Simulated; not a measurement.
Calculated with an electronic-structure code (gas phase, PBE0-D4/def2-TZVP geometries, no zero-point term in ΔE). CCSD(T)/CBS adds triple-zeta CCSD(T) − MP2 to the extrapolated MP2 energy (def2 sets, frozen cores). This one scheme is used for every species. Functionals use def2-TZVPP. B3LYP here is the variant with VWN-RPA as its local correlation; programs differ in this. One conformer a species, not always the lowest.

Consider the silylene formation by 1,1-elimination: `C[SiH](F)[SiH2]O` → `C[SiH2]F` + `O[SiH]`.

```json
{"level": "revPBE-D4", "ΔE (kJ/mol)": "170.6"}
{"level": "r2SCAN0-D4", "ΔE (kJ/mol)": "187.9"}
{"level": "ωB97M-V", "ΔE (kJ/mol)": "155.3"}
{"level": "BLYP", "ΔE (kJ/mol)": "133.6"}
{"level": "PBE0", "ΔE (kJ/mol)": "175.4"}
{"level": "B3LYP", "ΔE (kJ/mol)": "147.9"}
{"level": "HF/def2-TZVPP", "ΔE (kJ/mol)": "149.5"}
{"level": "MP2/CBS(def2)", "ΔE (kJ/mol)": "175.4"}
```

Q: What does CCSD(T)/CBS give? (Estimate.)

A: the program gave: +165.1 kJ/mol. The listed levels differ from it by 5.5, 22.8, -9.8, -31.5, 10.3, -17.2, -15.6, 10.3 kJ/mol.

Largest T1 diagnostic among the species: 0.016.

In def2-TZVPP, CCSD(T) changes the Hartree–Fock value by +8.8 kJ/mol (the triples alone add +2.2 kJ/mol) and MP2 changes it by +19.0 kJ/mol. From PBE to PBE0 (25 % exact exchange), in def2-TZVPP and without D4, ΔE moves by +10.1 kJ/mol. Leaving LDA and LC-ωPBE aside and taking each functional with its dispersion term where it has one, the values, not all of them listed here, spread over 35.9 kJ/mol, from BLYP-D4 to r2SCAN0-D4. LDA lies +28.3 kJ/mol from PBE without D4.

CCSD(T)/CBS has its own doubt, a few kJ/mol and more with outer-core shells, so smaller differences from it don't rank the levels.

Wall-clock times of runs on species here (4 to 12 atoms): LC-wPBE/def2-TZVPP single point, 0.4 s on 4 threads; PBE-D4/def2-TZVPP single point (3 runs), 0.4 to 7 s each on 2 to 4 threads; B97M-V/def2-TZVPP single point (3 runs), 1.1 to 20 s each on 2 to 4 threads; PBE0-D4/def2-TZVP vibrational analysis (3 runs), 6 s to 11 min each on 2 to 4 threads. They ran on AMD EPYC 7R13 or Arm Neoverse V2 (where recorded). Some hosts were shared, and the program was a development build.
